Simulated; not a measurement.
Consider the formal exchange of groups at the Al–S bond: `[SiH3][N]([SiH3])[AlH][SH]` + CH₄ → `[CH3][AlH][N]([SiH3])[SiH3]` + H₂S.

Computed with an electronic-structure code on PBE0-D4/def2-TZVP structures; ΔE is electronic, products minus reactants. CCSD(T)/CBS adds triple-zeta CCSD(T) − MP2 to the extrapolated MP2 energy (def2 sets, frozen cores). This one scheme is used for every species. DFT in def2-TZVPP. B3LYP here is the variant with VWN-RPA as its local correlation; programs differ in this. Each species was taken in one conformer, which may not be the lowest.

```tsv
level	ΔE (kJ/mol)	difference from CCSD(T)/CBS
PBE-D4	119.6	-1.1
r2SCAN-D4	122.9	2.2
PBE0-D4	121.1	0.4
B3LYP-D4	120.1	-0.6
ωB97X-V	117.9	-2.8
ωB97M-V	116.8	-3.9
B2PLYP	120.3	-0.4
PBE	118.3	-2.4
r2SCAN	122.7	2.0
PBE0	120.0	-0.7
B3LYP	117.8	-2.9
HF/def2-TZVPP	122.5	1.8
MP2/def2-TZVPP	123.3	2.6
SCS-MP2/def2-TZVPP	121.0	0.3
CCSD/def2-TZVPP	117.9	-2.8
CCSD(T)/def2-TZVPP	119.0	-1.7
HF/def2-QZVPP	121.5	0.8
MP2/def2-QZVPP	123.9	3.2
SCS-MP2/def2-QZVPP	121.8	1.1
HF/CBS(def2)	121.4	0.7
MP2/CBS(def2)	125.0	4.3
CCSD/CBS(def2)	119.6	-1.1
CCSD(T)/CBS	120.7	0
```

Largest T1 diagnostic among the species: 0.012.

CCSD(T)/CBS has its own doubt, a few kJ/mol and more with outer-core shells, so smaller differences from it don't rank the levels.

Wall times of runs on species here: PBE0-D4/def2-TZVP relaxation (4 runs), 0.6 to 55 s each. They ran on 2 to 4 threads of AMD EPYC 7R13 or AMD EPYC 9R45 (where recorded), plus one NVIDIA H100 GPU for one of the runs. Some shared hosts and GPUs; development build.
